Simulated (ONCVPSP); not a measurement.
Plane-wave convergence, ONCV potential for Ra (Z = 88)

| Quantity | Value |
| --- | --- |
| Element | Ra |
| Generator | ONCVPSP 4.0.1 |
| Type | optimised norm-conserving Vanderbilt (ONCV) |
| Functional | PBE |
| Relativity | scalar-relativistic |
| Frozen core | [Xe] 4f14 5d10 |
| Valence charge | 10 |
| Reference configuration | 6s2 6p6 7s1 (charge +1) |
| Partial waves | 6s+7s: rc 2.80 bohr, ncon 4, nbas 9, qcut 4.1 1/bohr, 3 projectors, debl 1.6 Ha; 6p: rc 2.95 bohr, ncon 4, nbas 8, qcut 4.1 1/bohr, 2 projectors, debl 0.6 Ha; d scattering state at 0.15 Ha: rc 2.60 bohr, ncon 3, nbas 6, qcut 3.2 1/bohr, local |
| Local potential | the d channel |
| Core correction | Teter function, fcfact 3.5, rcfact 1.05 |

In the p channel the program set the typed energies aside and used -0.816, 0.250 Ha. In the d channel the program set the typed energies aside and used 0.050 Ha.

Question: For each optimised wave give the share of its norm inside rc, the residual kinetic energy above qcut (Ha) and the cutoffs (Ha) for errors of 10, 1, 0.1 and 0.01 mHa per electron.

Answer:

```tsv
wave	norm inside rc	residual KE	10 mHa	1 mHa	0.1 mHa	0.01 mHa
6s	0.968	6.8e-06	3.4	5.6	7.0	8.4
7s	0.113	1.5e-05	1.9	5.6	7.2	9.8
s projector 3	0.147	3.0e-04	5.4	7.4	10.8	26.9
6p	0.887	6.1e-06	2.5	3.8	6.5	8.0
p projector 2	0.092	2.2e-05	2.4	4.0	7.1	11.0
d projector 1	0.133	4.6e-05	2.2	3.3	4.2	17.3
```

The occupied waves need 5.6 Ha and 7.2 Ha for 1 and 0.1 mHa.

Time and hardware: the ONCVPSP run behind this took 4.1 s of wall time on one thread (processor not recorded).
